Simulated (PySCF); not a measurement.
C₃H₈OSi₂, SMILES [SiH3]CC#C[SiH2]O. Atoms are numbered in the order given.

```xyz
14

O      2.7652     1.0078     0.9706
Si     2.4624    -0.3768     0.0896
C      0.6677    -0.6143    -0.1821
C     -0.5306    -0.7639    -0.3663
C     -1.9626    -0.8833    -0.5616
Si    -2.8719     0.7281    -0.0863
H      2.3307     1.8137     0.6673
H      3.0150    -1.4933     0.8939
H      3.1213    -0.3344    -1.2481
H     -2.3739    -1.7069     0.0486
H     -2.1975    -1.1177    -1.6150
H     -2.6244     1.0351     1.3491
H     -4.3346     0.5443    -0.3152
H     -2.3719     1.8470    -0.9321
```
Charge 0, spin multiplicity 1.

Coordinates come from a B3LYP-D3(BJ)/def2-SVP optimisation. This is a generated structure with no PubChem entry under its InChIKey; it may be hypothetical. The values are those of a single conformer.

The numbers are results of PBE/def2-TZVP in PySCF, not measurements.

ESP charges are fitted to the potential on shells at 1.4 to 2.0 van der Waals radii. Atomic charges (e):

```csv
atom,meta-Löwdin,Mulliken,ESP fit,IAO,Löwdin
O1,-0.73,-0.49,-0.62,-0.77,-0.12
Si2,0.83,0.39,0.56,0.98,0.14
C3,-0.36,-0.08,-0.41,[?],-0.19
C4,0.00,-0.06,0.11,[?],-0.11
C5,-0.43,-0.40,-0.29,[?],-0.38
Si6,0.46,0.16,0.29,0.59,0.28
H7,0.35,0.31,0.42,0.37,0.18
H8,-0.09,-0.03,-0.06,-0.12,-0.02
H9,-0.11,-0.05,-0.11,-0.15,-0.03
H10,0.15,0.15,0.15,[?],0.17
H11,0.15,0.15,0.15,[?],0.17
H12,-0.07,-0.01,-0.05,[?],-0.02
H13,-0.08,-0.02,-0.08,[?],-0.03
H14,-0.07,-0.02,-0.06,[?],-0.03
```

Task: Fill in the missing entries. (The exact figures need the calculation; the answer reports its results.)

Result: 
- C3, IAO: -0.41
- C4, IAO: 0.00
- C5, IAO: -0.55
- H10, IAO: 0.18
- H11, IAO: 0.18
- H12, IAO: -0.10
- H13, IAO: -0.11
- H14, IAO: -0.10

Task: Give the Mayer and Wiberg (Löwdin basis) orders of the bonds. (An estimate is asked for; the answer gives what the named calculation found.)

Result: 
```
bond     Mayer  Wiberg
-------  -----  ------
O1–Si2    1.21    1.69
Si2–C3    0.99    1.20
C3–C4     2.71    2.73
C4–C5     1.10    1.38
C5–Si6    1.00    1.11
O1–H7     0.88    1.02
Si2–H8    0.92    0.92
Si2–H9    0.91    0.91
C5–H10    0.92    0.81
C5–H11    0.92    0.81
Si6–H12   0.95    0.96
Si6–H13   0.94    0.95
Si6–H14   0.95    0.95
```
